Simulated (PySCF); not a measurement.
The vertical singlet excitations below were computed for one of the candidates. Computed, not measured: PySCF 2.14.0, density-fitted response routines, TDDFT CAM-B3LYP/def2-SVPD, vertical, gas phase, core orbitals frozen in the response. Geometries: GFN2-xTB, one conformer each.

```
state  λ (nm)       f
   S1   228.5  0.0002
   S2   197.7   0.366
   S3   178.2  0.0081
   S4   168.1   0.096
   S5   161.6  0.0034
   S6   151.2  0.0003
   S7   149.0   0.039
   S8   144.9  0.0000
```

Triplets computed (Tamm–Dancoff): 3.81, 4.99, 5.72 eV.

Orbital energies (eV): HOMO-3 -12.32, HOMO-2 -10.87, HOMO-1 -10.31, HOMO -9.51, LUMO -0.43, LUMO+1 0.97, LUMO+2 1.37.

Problem. Which candidate is it? All have the formula C4H3F3O2.
A. `O=C1OC[C@H]1C(F)(F)F`
B. `O=C(O)/C=C/C(F)(F)F`
C. `COC(=O)C(F)=C(F)F`
D. `O=C1CO[C@@H]1C(F)(F)F`

Solution. C. Its S1 lies at 5.43 eV; the nearest of the others has S1 at 4.90 eV. S1 is HOMO-1→LUMO (94%). Löwdin shares by element: HOMO carbon 55% or more, fluorine 25% or more (atoms not listed hold the other 21%); LUMO carbon 58% or more, oxygen 17% or more (atoms not listed hold the other 26%). At the same level the other candidates give, for their lowest levels:
- `O=C(O)/C=C/C(F)(F)F`: 253 nm (f 0.000); 191 nm (f 0.321); 170 nm (f 0.159); 164 nm (f 0.001); 154 nm (f 0.100); T1 3.86 eV; HOMO -10.38, LUMO -1.27 eV
- `O=C1CO[C@@H]1C(F)(F)F`: 282 nm (f 0.000); 201 nm (f 0.007); 162 nm (f 0.000); 160 nm (f 0.004); 158 nm (f 0.000); T1 3.83 eV; HOMO -9.98, LUMO -0.62 eV
- `O=C1OC[C@H]1C(F)(F)F`: 208 nm (f 0.001); 154 nm (f 0.074); 147 nm (f 0.050); 141 nm (f 0.005); 140 nm (f 0.002); T1 5.44 eV; HOMO -10.41, LUMO 0.47 eV

Shape of the structure used: `[CH3:1][O:2][C:3](=[O:4])[C:5]([F:6])=[C:7]([F:8])[F:9]`: C1–O2–C3–O4 0°, O2–C3–C5–F6 0°.

Run times: 4 timed runs behind this (TDDFT CAM-B3LYP/def2-SVPD; inputs of 12 atoms) took 38 to 56 s of wall time each, on one thread (processor not recorded).
